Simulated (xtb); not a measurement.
xtb input (GFN-FF):

```bash
xtb mol.xyz --gfnff --opt tight --chrg 0 --uhf 1
```
mol.xyz:
```
3

Si     1.20246624    -0.33920449    -0.22124673
O      1.75137592    -0.10526372    -1.62564756
Br    -0.88130099     0.15974207     0.46007527
```

End of the output:

```
         :::::::::::::::::::::::::::::::::::::::::::::::::::::
         ::                     SUMMARY                     ::
         :::::::::::::::::::::::::::::::::::::::::::::::::::::
         :: total energy              -0.229967252105 Eh    ::
         :: gradient norm              0.000097462348 Eh/a0 ::
         ::.................................................::
         :: bond energy               -0.187240482932 Eh    ::
         :: angle energy               0.000855982566 Eh    ::
         :: torsion energy             0.000000000000 Eh    ::
         :: repulsion energy           0.027059532110 Eh    ::
         :: electrostat energy        -0.069387171696 Eh    ::
         :: dispersion energy         -0.001255112153 Eh    ::
         :: HB energy                  0.000000000000 Eh    ::
         :: XB energy                  0.000000000000 Eh    ::
         :: bonded atm energy          0.000000000000 Eh    ::
         :: external energy            0.000000000000 Eh    ::
         :: add. restraining           0.000000000000 Eh    ::
         :: total charge              -0.000000000000 e     ::
         :::::::::::::::::::::::::::::::::::::::::::::::::::::

           -------------------------------------------------
          |                Property Printout                |
           -------------------------------------------------

molecular dipole:
                 x           y           z       tot (Debye)
 q only:       -0.110      -0.331       1.235       3.263
           -------------------------------------------------
          |                Geometry Summary                 |
           -------------------------------------------------

      molecular mass/u    :      123.9884314
   center of mass at/Å    :       -0.0010685       0.0125186      -0.0407619
  moments of inertia/u·Å² :        0.1916738E+02   0.1683304E+03   0.1874977E+03
rotational constants/cm⁻¹ :        0.8794957E+00   0.1001461E+00   0.8990846E-01

 * 1 selected distances

     #   Z          #   Z                                           value/Å
     1  14 Si       3  35 Br                                      2.2072101 (max)

 * 1 distinct bonds (by element types)

   Z      Z             #   av. dist./Å        max./Å        min./Å
  14 Si  35 Br          1     2.2072101     2.2072101     2.2072101

optimized geometry written to: xtbopt.xyz

           -------------------------------------------------
          | TOTAL ENERGY               -0.229967252105 Eh   |
          | GRADIENT NORM               0.000097462348 Eh/α |
           -------------------------------------------------
########################################################################
[WARNING] Runtime exception occurred
-1- gfnff_setup: Could not read topology file.
########################################################################

------------------------------------------------------------------------
------------------------------------------------------------------------
 total:
 SCF:
 ANC optimizer:
Note: The following floating-point exceptions are signalling: IEEE_UNDERFLOW_FLAG IEEE_DENORMAL
normal termination of xtb
```
